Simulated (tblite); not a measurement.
C7H7BO.
SMILES with atom numbers: `[CH:1]#[C:2][BH:3][C:4]1=[CH:5][CH2:6][CH:7]=[CH:8][O:9]1` (hydrogens: H10 on C1; H11 on B3; H12 on C5; H13, H14 on C6; H15 on C7; H16 on C8)

Computed with GFN2-xTB (tblite), gas phase: L-BFGS steps from a force-field or distance-geometry start until the largest atomic force falls under 0.01 eV/Å.

Step 108: E = -645.9604 eV
```
atom  x, y, z in Å  |  force x, y, z in eV/Å
C1      2.2343    3.0906    0.1751    0.005  -0.008   0.003
C2      2.0392    1.9436    0.4940    0.004   0.004  -0.002
B3      1.8125    0.5167    0.9049   -0.006  -0.008  -0.013
C4      0.5342   -0.2091    0.4097   -0.009  -0.001   0.009
C5     -0.3663    0.3725   -0.4020    0.007   0.007  -0.004
C6     -1.6100   -0.2918   -0.9052    0.003   0.002   0.005
C7     -1.6779   -1.6916   -0.3631    0.007  -0.007   0.021
C8     -0.7424   -2.1731    0.4404    0.014  -0.003   0.010
O9      0.3685   -1.5074    0.8571   -0.023   0.013  -0.010
H10     2.4037    4.0906   -0.1046    0.005   0.005   0.002
H11     2.5878   -0.0348    1.5852   -0.009   0.000   0.003
H12    -0.1862    1.3879   -0.7209   -0.007  -0.001   0.004
H13    -2.4956    0.2813   -0.5965   -0.001   0.018   0.000
H14    -1.6166   -0.2970   -2.0039    0.004  -0.012  -0.011
H15    -2.5229   -2.2999   -0.6395   -0.003  -0.016   0.008
H16    -0.7699   -3.1698    0.8581    0.007   0.008  -0.026
```

Step 109: E = -645.9606 eV
```
atom  x, y, z in Å  |  force x, y, z in eV/Å
C1      2.2395    3.0908    0.1748    0.002  -0.004  -0.001
C2      2.0385    1.9457    0.4964    0.005  -0.008  -0.003
B3      1.8099    0.5190    0.9066    0.002  -0.018  -0.004
C4      0.5321   -0.2073    0.4104   -0.012   0.004   0.005
C5     -0.3687    0.3735   -0.4016    0.009   0.007   0.009
C6     -1.6112   -0.2928   -0.9050    0.004   0.005   0.003
C7     -1.6776   -1.6929   -0.3633    0.004  -0.007   0.014
C8     -0.7411   -2.1738    0.4391    0.010   0.000   0.010
O9      0.3683   -1.5063    0.8564   -0.017   0.005  -0.006
H10     2.4119    4.0890   -0.1091    0.006   0.011   0.004
H11     2.5853   -0.0348    1.5858   -0.016   0.009  -0.003
H12    -0.1916    1.3907   -0.7165   -0.006  -0.008  -0.002
H13    -2.4968    0.2802   -0.5960   -0.005   0.012  -0.003
H14    -1.6179   -0.2983   -2.0037    0.004  -0.009  -0.009
H15    -2.5212   -2.3029   -0.6416    0.000  -0.011   0.012
H16    -0.7671   -3.1710    0.8560    0.010   0.010  -0.025
```

Step 110: E = -645.9607 eV
```
atom  x, y, z in Å  |  force x, y, z in eV/Å
C1      2.2456    3.0913    0.1753    0.011   0.062  -0.022
C2      2.0385    1.9481    0.4981   -0.003  -0.062   0.008
B3      1.8072    0.5212    0.9073    0.005  -0.020   0.003
C4      0.5289   -0.2048    0.4118    0.001   0.004   0.009
C5     -0.3719    0.3745   -0.4010    0.001   0.011   0.009
C6     -1.6131   -0.2942   -0.9045    0.006   0.010   0.002
C7     -1.6771   -1.6945   -0.3636    0.004  -0.008   0.009
C8     -0.7398   -2.1742    0.4387    0.001   0.000   0.005
O9      0.3669   -1.5041    0.8578   -0.005   0.008  -0.003
H10     2.4224    4.0885   -0.1113    0.002  -0.009   0.013
H11     2.5830   -0.0347    1.5850   -0.021   0.015  -0.007
H12    -0.1970    1.3925   -0.7153   -0.004  -0.013  -0.004
H13    -2.4993    0.2776   -0.5956   -0.011   0.013  -0.001
H14    -1.6199   -0.2997   -2.0032    0.004  -0.007  -0.013
H15    -2.5186   -2.3063   -0.6438   -0.002  -0.012   0.011
H16    -0.7635   -3.1724    0.8530    0.011   0.008  -0.020
```

**Question.** Estimate the geometry and energy of step 111. (The exact step hangs on the optimiser's Hessian estimate; all steps are aligned on step 110, rigid shifts and turns removed.)

**Answer.** E = -645.9608 eV, largest force 0.035 eV/Å
```
atom  x, y, z in Å  |  force x, y, z in eV/Å
C1      2.2545    3.0920    0.1742   -0.006  -0.007  -0.005
C2      2.0384    1.9506    0.4986    0.007  -0.034  -0.004
B3      1.8037    0.5244    0.9086    0.004  -0.021   0.012
C4      0.5243   -0.2012    0.4152    0.004   0.011   0.001
C5     -0.3758    0.3757   -0.4000   -0.003   0.006   0.010
C6     -1.6163   -0.2953   -0.9027   -0.002   0.012  -0.002
C7     -1.6754   -1.6976   -0.3657   -0.008   0.007  -0.005
C8     -0.7384   -2.1748    0.4382    0.000   0.000   0.002
O9      0.3629   -1.4997    0.8631    0.006  -0.002   0.003
H10     2.4369    4.0866   -0.1149    0.008   0.025   0.006
H11     2.5786   -0.0332    1.5865   -0.023   0.021  -0.012
H12    -0.2020    1.3933   -0.7162   -0.001  -0.012  -0.005
H13    -2.5032    0.2743   -0.5903   -0.006   0.004  -0.004
H14    -1.6257   -0.2983   -2.0017    0.005  -0.005  -0.001
H15    -2.5126   -2.3130   -0.6510    0.002  -0.010   0.011
H16    -0.7577   -3.1750    0.8470    0.013   0.005  -0.009
```

The energy changes by -0.0001 eV. The first-order estimate −F·Δx gives -0.0002 eV and the mean of the old and new forces, exact on a quadratic surface, -0.0001 eV. The step makes an angle of 86° with the force vector and moves no atom by more than 0.015 Å.

What follows is the cost of the whole relaxation. Time: 0.79 s wall. Hardware: Arm Neoverse V1, one thread (shared host).
